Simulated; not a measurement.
Mn8+, configuration [Ne] 3s1 3p6 (not the ground configuration). Method: scalar-relativistic Kohn-Sham, LDA (Slater exchange, Perdew-Wang correlation), spin-polarised, spherical densities, finite nucleus; open shells are filled with parallel spins first; Fermi nuclear charge, rms radius 3.7057 fm; computed with a radial shooting solver on a logarithmic mesh with Libxc functionals.

X-ray form factor f0, the Fourier transform of the density (f0(0) = 17):

sin(theta)/lambda (1/angstrom),f0 (electrons)
0.05,16.896
0.1,16.589
0.15,16.101
0.2,15.463
0.25,14.711
0.3,13.886
0.4,12.177
0.5,10.590
0.6,9.268
0.8,7.468
1,6.407
1.25,5.429
1.5,4.527
2,3.004

The calculation behind this took 0.12 s of wall time on one thread (processor not recorded).
